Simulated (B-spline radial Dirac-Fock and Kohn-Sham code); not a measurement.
K-line shifts caused by a second vacancy in Fr²⁶⁺

System: Fr²⁶⁺, [Kr] 4d10 4f14 5s1.

Model: ΔSCF Dirac-Fock with Breit, self-energy and vacuum polarisation, finite nucleus, configuration average. Program: a B-spline atomic structure program. Each two-hole energy is an average over J within one jj subconfiguration, not an observable level; in light atoms, where LS coupling holds, the j-resolved values are not observed lines, and for a K spectator the Kα1 hypersatellite is nearly forbidden. No correlation.

Lines without a spectator: Kα2 (K-L2) 83236.4 eV, Kα1 (K-L3) 86114.3 eV, Kβ3 (K-M2) 96837.7 eV, Kβ1 (K-M3) 97498.8 eV. Shifts in eV with one spectator hole (a dash: not computed, or left out as unreliable):

```tsv
spectator hole	Kα2	Kα1	Kβ3	Kβ1
K (1s)	+1272.4	+1411.8	+1661.1	+1694.6
L2 (2p1/2)	+174.9	+248.0	–	+440.7
L3 (2p3/2)	+108.6	+128.3	+291.9	–
M2 (3p1/2)	–	+42.5	+75.3	+89.8
M3 (3p3/2)	+18.49	–	+56.3	+58.8
M4 (3d3/2)	+6.12	+3.38	–	–
M5 (3d5/2)	-0.13	+5.29	–	–
```
